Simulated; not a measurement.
Os2+, configuration [Xe] 4f14 5d6. Method: scalar-relativistic Kohn-Sham, r2SCAN, spin-polarised, spherical densities, finite nucleus; open shells are filled with parallel spins first (spin-orbit coupling, left out, can overturn this in heavy ions); meta-GGA in the generalised Kohn-Sham scheme; Fermi nuclear charge, rms radius 5.4126 fm; computed with a radial shooting solver on a logarithmic mesh with Libxc functionals.

Normalised radial functions P(r) = r R(r), r in bohr:

```
   r/bohr * 4f down, o 5p down, + 5d up (the largest magnitude, 1.36, reaches the edge; | marks zero, & curves that meet)
 0.001573                             &
 0.002098                             &
 0.002798                             &
 0.003732                             &
 0.004978                             &o
 0.006693                             &o
 0.008927                             &o
  0.01191                             & o
  0.01588                             &  o
  0.02118                             &   o
  0.02825                             *+   o
  0.03768                             *+   o
  0.05025                             |*+  o
  0.06702                             |*o +
  0.08939                          o  |  * +
   0.1192                      o      |    +*
    0.159                      o      |  +       *
   0.2121                            &|                *
   0.2829                       +     |       o              *
   0.3773                     +       |          o               *
   0.5032                        +    |   o                     *
   0.6766                  o          |   +               *
   0.9024         o                   |           +*
    1.204         o                   |      *        +
    1.605                o            |  *            +
    2.141                        o    |*          +
    2.856                            o*      +
    3.809                             &  +
     5.08                             &+
```

4f down: eigenvalue -69.165 eV, 0 radial nodes, <r> = 0.555 bohr, 90 % of the charge inside 0.904 bohr. 5p down: eigenvalue -67.607 eV, 3 radial nodes at r = 0.0764, 0.221, 0.547 bohr, <r> = 1.16 bohr, 90 % of the charge inside 1.69 bohr. 5d up: eigenvalue -24.327 eV, 2 radial nodes at r = 0.204, 0.602 bohr, <r> = 1.67 bohr, 90 % of the charge inside 2.56 bohr.

Timing: the run behind this took 0.35 s on one thread (processor not recorded).
